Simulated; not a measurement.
Isolated molecules relaxed with PBE0-D4/def2-TZVP; ΔE leaves out vibrations. CCSD(T)/CBS is the MP2 limit (def2-TZVPP, def2-QZVPP) plus CCSD(T) − MP2 in def2-TZVPP, frozen cores. For Se outer-core shells are correlated without core-valence functions, which leaves a few kJ/mol of doubt a bond. Scalar relativity is left out up to krypton. Each species was taken in one conformer, which may not be the lowest. Close contacts that the SMILES don't draw, and that count in the energies: Se···Al 2.66 Å in `[AlH2][O]C[SeH]`.

`[AlH2][O]C[SeH]` + `C#CC=C` → `C=CC#C[SeH]` + `C[O][AlH2]`  (formal exchange of groups at the Se–C bond)

`[AlH2][O]C[SeH]`:

Cartesian coordinates in Å:
```
Al 0.298 -0.036 1.419
O 0.802 -0.895 -0.048
C -0.060 -0.618 -1.048
Se -1.123 1.065 -0.548
H -0.783 -0.770 2.318
H 1.331 1.017 1.994
H 0.418 -0.385 -2.003
H -0.859 -1.356 -1.193
H -0.023 1.978 -0.891
```

`C#CC=C`:

Cartesian coordinates in Å:
```
C 0.321 -1.866 0.951
C 0.007 -0.914 0.285
C -0.387 0.185 -0.520
C 0.061 1.429 -0.360
H 0.604 -2.702 1.544
H -1.101 -0.035 -1.310
H -0.278 2.226 -1.009
H 0.773 1.678 0.418
```

`C=CC#C[SeH]`:

Cartesian coordinates in Å:
```
C -1.740 0.842 -0.258
C -0.797 0.121 -0.866
C 0.406 -0.310 -0.264
C 1.442 -0.689 0.234
Se 3.027 -1.316 0.859
H -1.638 1.154 0.774
H -2.637 1.134 -0.788
H -0.932 -0.176 -1.904
H 2.870 -0.759 2.213
```

`C[O][AlH2]`:

Cartesian coordinates in Å:
```
C -1.256 0.055 0.099
O 0.002 0.637 -0.069
Al 1.575 0.034 -0.135
H -1.749 0.472 0.983
H -1.204 -1.035 0.222
H -1.889 0.268 -0.769
H 1.799 -1.528 0.015
H 2.722 1.096 -0.345
```

| species | CCSD(T)/CBS(def2) energy (Eh) |
| --- | --- |
| `[AlH2][O]C[SeH]` | -2758.97857 |
| `C#CC=C` | -154.52327 |
| `C=CC#C[SeH]` | -2555.22304 |
| `C[O][AlH2]` | -358.26893 |

Work out ΔE.

ΔE = (-2555.22304) + (-358.26893) − (-2758.97857) − (-154.52327) = 0.00987 Eh = +25.9 kJ/mol.

Largest T1 diagnostic among the species: 0.012.

In def2-TZVPP, CCSD(T) changes the Hartree–Fock value by +17.6 kJ/mol (the triples alone add +3.8 kJ/mol) and MP2 changes it by +13.2 kJ/mol. The D4 term adds +6.6 kJ/mol with B3LYP and +3.2 kJ/mol with PBE0; it sums over pairs of atoms, weighted by their polarisabilities, and B3LYP, whose exchange is more repulsive, gets the larger term.

B3LYP here is the variant with VWN-RPA as its local correlation; programs differ in this.

Wall-clock times of runs on species here (8 to 9 atoms): PBE0-D4/def2-TZVPP single point (4 runs), 0.9 to 2.7 s each; MP2/def2-QZVPP single point (4 runs), 4.7 to 20 s each; PBE0-D4/def2-TZVP relaxation (4 runs), 6.5 to 31 s each; PBE0-D4/def2-TZVP vibrational analysis (3 runs), 27 s to 2 min each; CCSD(T)/def2-TZVPP single point (4 runs), 10 s to 2.3 min each. They ran on 4 threads of Arm Neoverse V2 or Intel Xeon Platinum 8259CL. The hosts were shared with other jobs. The program was a development build.
